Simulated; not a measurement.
A set of 12 reactions (redistribution), with CCSD(T)/CBS values in kJ/mol:

```
                                                                                             reaction      ΔE
                              `F[SiH2]S[SiH](F)F` + `[SiH3]C#CS` → `F[SiH](F)C#C[SiH3]` + `F[SiH2]SS`    31.3
                              `N[SiH2]S[SiH](N)F` + `[GeH3][Br]` → `N[SiH](F)Br` + `N[SiH2][S][GeH3]`     2.1
          `C[Si](C)(C)O` + `[NH2][Ti]([OH])([F])[Cl]` → `C[Si](C)(O)Cl` + `[CH3][Ti]([NH2])([OH])[F]`    58.9
              `[CH3][GeH]([F])[SiH3]` + `BN(C)[SiH2]C` → `C[SiH2]N(C)[SiH3]` + `[BH2][GeH]([CH3])[F]`   119.4
                         `[SeH][SiH2][SeH]` + `[SiH3]CC[SeH]` → `[SeH][SiH]([SeH])[SeH]` + `CC[SiH3]`  -109.4
                          `[OH][Mg][F]` + `[OH][GeH]([OH])[F]` → `[F][Mg][F]` + `[OH][GeH]([OH])[OH]`   -27.2
               `[NH2][W](=[O])([OH])=[S]` + `C[SiH](F)S` → `[CH3][W]([NH2])(=[O])=[S]` + `O[SiH](F)S`   -11.2
                                        `CS[SiH]` + `N[SiH]([SiH3])Br` → `CS[Si]N` + `[SiH3][SiH2]Br`   -35.6
`[CH3][GeH]([F])[SiH3]` + `[F][Zr]([F])([F])[SH]` → `[CH3][GeH]([SiH3])[SH]` + `[F][Zr]([F])([F])[F]`   -79.1
                  `C=C[SiH2]O[SiH](F)F` + `[SiH3]O[SiH2]S` → `C=C[SiH2]O[SiH3]` + `F[SiH](F)O[SiH2]S`     6.2
`[CH3][GeH]([F])[SiH3]` + `[NH2][Ga]([NH2])[NH2]` → `[NH2][GeH]([F])[SiH3]` + `[CH3][Ga]([NH2])[NH2]`     9.0
                      `O[Si](O)(Cl)C[SiH2]Cl` + `OC[SiH2]Cl` → `O[Si](O)(Cl)[SiH2]Cl` + `OCC[SiH2]Cl`    59.4
```

Calculated with an electronic-structure code (gas phase, PBE0-D4/def2-TZVP geometries, no zero-point term in ΔE). CBS: MP2 limit from def2 TZ/QZ plus the TZ coupled-cluster correction, frozen cores. DFT in def2-TZVPP. B3LYP here is the variant with VWN-RPA as its local correlation; programs differ in this. def2 core potentials past Kr. For Br, Ga, Ge, Mg, Se, Ti, W, Zr outer-core shells are correlated without core-valence functions, which leaves a few kJ/mol of doubt a bond. Scalar relativity is left out up to krypton. Each species was taken in one conformer, which may not be the lowest.

Question: Give the mean, mean absolute and largest difference (level minus CCSD(T)/CBS, kJ/mol) for: r2SCAN-D4, PBE0-D4, B3LYP-D4, ωB97M-V, r2SCAN, PBE0, B3LYP, HF/def2-TZVPP, MP2/def2-TZVPP, CCSD(T)/def2-TZVPP, MP2/def2-QZVPP, SCS-MP2/def2-QZVPP, HF/CBS(def2), MP2/CBS(def2). (Best estimate.)

Answer: The calculation gave: 
```json
{"level": "r2SCAN-D4", "mean": "4.4", "mean absolute": "5.3", "largest": "12.8"}
{"level": "PBE0-D4", "mean": "2.8", "mean absolute": "5.2", "largest": "11.1"}
{"level": "B3LYP-D4", "mean": "2.9", "mean absolute": "3.8", "largest": "9.9"}
{"level": "ωB97M-V", "mean": "2.2", "mean absolute": "3.2", "largest": "7.9"}
{"level": "r2SCAN", "mean": "4.3", "mean absolute": "5.3", "largest": "13.0"}
{"level": "PBE0", "mean": "2.5", "mean absolute": "5.0", "largest": "12.6"}
{"level": "B3LYP", "mean": "2.4", "mean absolute": "5.2", "largest": "10.8"}
{"level": "HF/def2-TZVPP", "mean": "-0.1", "mean absolute": "5.0", "largest": "-14.1"}
{"level": "MP2/def2-TZVPP", "mean": "1.6", "mean absolute": "2.8", "largest": "7.9"}
{"level": "CCSD(T)/def2-TZVPP", "mean": "1.9", "mean absolute": "2.1", "largest": "6.4"}
{"level": "MP2/def2-QZVPP", "mean": "0.4", "mean absolute": "2.5", "largest": "6.9"}
{"level": "SCS-MP2/def2-QZVPP", "mean": "-0.1", "mean absolute": "1.4", "largest": "-4.7"}
{"level": "HF/CBS(def2)", "mean": "-0.4", "mean absolute": "5.3", "largest": "-14.9"}
{"level": "MP2/CBS(def2)", "mean": "-0.3", "mean absolute": "2.6", "largest": "6.9"}
```

The largest T1 diagnostic in the set is 0.024, for `[NH2][Ti]([OH])([F])[Cl]` (customary mark 0.02).

CCSD(T)/CBS is a level of theory with its own doubt, and the functionals carry their triple-zeta basis error, so these figures describe this set and don't rank the functionals.

Wall times of runs on species here (3 to 16 atoms): PBE0-D4/def2-TZVPP single point (46 runs), 0.6 to 11 s each on 2 to 4 threads, plus one NVIDIA H100 GPU for 6 of the runs; r2SCAN-D4/def2-TZVPP single point (46 runs), 1.1 to 14 s each on 2 to 4 threads, plus one NVIDIA H100 GPU for 6 of the runs; wB97M-V/def2-TZVPP single point (46 runs), 2.2 s to 2.9 min each on 2 to 4 threads, plus one NVIDIA H100 GPU for 6 of the runs; CCSD(T)/def2-QZVPP single point (3 runs), 13 to 23 s each on 2 threads, plus one NVIDIA H100 GPU for one of the runs; PBE0-D4/def2-TZVP relaxation (46 runs), 4.6 s to 3.9 min each on 2 to 4 threads, plus one NVIDIA H100 GPU for 8 of the runs; PBE0-D4/def2-TZVP vibrational analysis (36 runs), 8 s to 6.4 min each on 2 to 4 threads, plus one NVIDIA H100 GPU for 3 of the runs. They ran on various AMD EPYC, Arm Neoverse and Intel Xeon processors (where recorded). Some hosts and some GPUs were shared, so the times are rough. The program was a development build.
